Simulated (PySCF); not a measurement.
## Electron correlation in Sr⁻ (strontium, charge -1)

[Kr] 4d1 5s2, 2D determinant. Calculation: PySCF 2.14, in x2c-TZVPPall with one added diffuse shell each of s, p, d, f type (9s7p7d3f1g, 95 functions); scalar relativity by spin-free X2C-1e. Frozen: [Kr]; 3 electrons correlated.

```tsv
level	correlation energy (mhartree)
CCSD	-31.78
(T)	-1.56
CCSD(T)	-33.34
```

Diagnostics: T1 = 0.094, D1 = 0.2279, largest double amplitude 0.099.

Q: Is a single reference adequate?

A: Not fully. The configuration of this anion was assumed by filling the next shell in order. It is not the known or likely ground configuration (Ca⁻, Sr⁻ and Ba⁻, for instance, bind a p electron), so these values are not the electron affinity of the element. T1 exceeds 0.03, a sign that the reference determinant is poor.
